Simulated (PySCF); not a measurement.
Species: C₇H₁₀O.
Atom-mapped SMILES: `[CH2:1]=[CH:2][CH2:3][C:4](=[CH2:5])[C:6]([CH3:7])=[O:8]` (hydrogens: H9, H10 on C1; H11 on C2; H12, H13 on C3; H14, H15 on C5; H16, H17, H18 on C7)

Geometry (GFN2-xTB, Å), atoms numbered from 1 in this order:
```xyz
18
C7H10O angstrom
C      1.8728    1.5108    0.8077
C      1.5866    0.3281    0.2972
C      0.6900    0.1027   -0.8861
C     -0.3518   -0.9410   -0.5813
C     -0.2506   -2.1899   -1.0325
C     -1.5217   -0.6012    0.2806
C     -1.6778    0.8410    0.6874
O     -2.3122   -1.4484    0.6317
H      1.4670    2.4222    0.3980
H      2.5332    1.6227    1.6504
H      2.0097   -0.5718    0.7242
H      1.3051   -0.2582   -1.7158
H      0.2294    1.0433   -1.1903
H     -1.0015   -2.9195   -0.7783
H      0.5636   -2.5176   -1.6570
H     -2.5416    0.9383    1.3398
H     -1.8238    1.4629   -0.1937
H     -0.7851    1.1820    1.2064
```

The closed-shell SCF was solved with PySCF and density fitting under several settings on one GFN2-xTB geometry (grid level 2 and gas phase unless stated).

```json
{"settings": "PBE0/pcSseg-1", "basis functions": "186", "SCF cycles": "14", "E (Eh)": "-347.4846", "HOMO (eV)": "-7.23", "LUMO (eV)": "-1.60", "dipole (D)": "2.98"}
{"settings": "PBE0/def2-SVPD", "basis functions": "243", "SCF cycles": "14", "E (Eh)": "-347.2909", "HOMO (eV)": "-7.29", "LUMO (eV)": "-1.71", "dipole (D)": "3.10"}
{"settings": "PBE0/pcSseg-1, IEF-PCM dimethylsulfoxide, start guess huckel", "basis functions": "186", "SCF cycles": "14", "E (Eh)": "-347.4941", "HOMO (eV)": "-7.40", "LUMO (eV)": "-1.62", "dipole (D)": "3.93"}
{"settings": "PBE0/def2-SVPD, energy threshold 1e-11 Eh, damping 0.1 at the start, DIIS from the seventh cycle", "basis functions": "243", "SCF cycles": "25", "E (Eh)": "-347.2909", "HOMO (eV)": "-7.29", "LUMO (eV)": "-1.71", "dipole (D)": "3.10"}
```

Question: Estimate the row for these settings: KT3/pcSseg-0, IEF-PCM tetrahydrofuran, grid level 1.

Answer: 
| settings | basis functions | SCF cycles | E (Eh) | HOMO (eV) | LUMO (eV) | dipole (D) |
| --- | --- | --- | --- | --- | --- | --- |
| KT3/pcSseg-0, IEF-PCM tetrahydrofuran, grid level 1 | 92 | 12 | -352.5982 | -5.89 | -2.48 | 3.62 |

Question: Over all rows, what range does the HOMO–LUMO gap span?

Answer: From 3.41 eV (KT3/pcSseg-0, IEF-PCM tetrahydrofuran, grid level 1) to 5.78 eV (PBE0/pcSseg-1, IEF-PCM dimethylsulfoxide, start guess huckel). The functional of the narrowest has no exact exchange, that of the widest 25 % exact exchange.

Question: And the dipole moment?

Answer: From 2.98 D (PBE0/pcSseg-1) to 3.93 D (PBE0/pcSseg-1, IEF-PCM dimethylsulfoxide, start guess huckel); the largest is 1.32 times the smallest, and the median is 3.10 D.

Question: Compare two rows with the functional PBE0: PBE0/pcSseg-1 and PBE0/def2-SVPD. Which energy is lower, and by how much?

Answer: PBE0/pcSseg-1 (186 functions) lies 0.1937 Eh or 122 kcal/mol below PBE0/def2-SVPD (243 functions). The smaller set gives the lower energy; the two sets aren't nested, so the variational bound doesn't order them by size.

Cycle counts include a coarse-grid stage where the run had one. KT3 was designed for NMR shieldings or shifts; total energies of different functionals aren't comparable. The structure is a single GFN2-xTB conformer; no vibrational corrections.

Wall time of the runs with 18 atoms in the input: KT3/pcSseg-0 indirect spin-spin coupling, 7.3 s; PBE0/pcSseg-1 NMR shielding (2 runs), 43 to 52 s each; TDDFT PBE0/def2-SVPD, 52 s; PBE0/def2-SVPD indirect spin-spin coupling, 85 s. They ran on one thread of Intel Xeon Platinum 8488C (where recorded). This isn't a like-for-like benchmark. Some hosts were shared with other jobs, which can slow a run.
